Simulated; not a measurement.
Program: an electronic-structure code.

input.yaml

```yaml
crystal:
  periodic: [false, false, false]
  atoms:
    - { symbol: W, position_ang: [-0.025136, 0.402274, 0.348013] }
    - { symbol: O, position_ang: [-0.225485, -0.219443, 2.158709] }
    - { symbol: H, position_ang: [-0.493597, -1.022612, 2.608684] }
    - { symbol: H, position_ang: [1.410328, -0.398259, -0.241099] }
    - { symbol: O, position_ang: [-0.091785, 2.182533, -0.346245] }
    - { symbol: H, position_ang: [-0.426279, 2.657523, -1.110555] }
    - { symbol: H, position_ang: [-1.558622, -0.103272, -0.09383] }
    - { symbol: H, position_ang: [-0.138988, -1.280679, 0.177916] }
    - { symbol: H, position_ang: [-0.338664, -0.093811, -1.230457] }
basis:
  gaussian: { orbitals: def2-SVP }
hamiltonian:
  xc: b3lyp
  dispersion: d4
md:
  timestep: 0.5
  n_steps: 25
  ensemble: nvt_langevin
  temperature: 400.0
  initial_velocities: maxwell_boltzmann
  seed: 708578
  friction: 0.001
  temperature_schedule: [{ n_steps: 500, end_temperature: 100.0 }]
```

Launched with:

```bash
$ dft run input.yaml --threads 1 --pin off --max-ram 2048MiB --backend cpu --events-out ev --progress --plain --runs-dir out
```

Q: What does the program answer?

A: The input was rejected before any iteration.

```
Error: invalid value for `md.temperature_schedule`: takes 500 steps (the sum of its n_steps), more than the run's md.n_steps: 25 — raise that, or shorten the schedule
```

Time and hardware: the B3LYP-D4/def2-SVP dynamics run behind this (9 atoms in its input) lasted 0.02 s of wall time on one thread of Arm Neoverse V2. The host was shared with other jobs. The program was a development build.
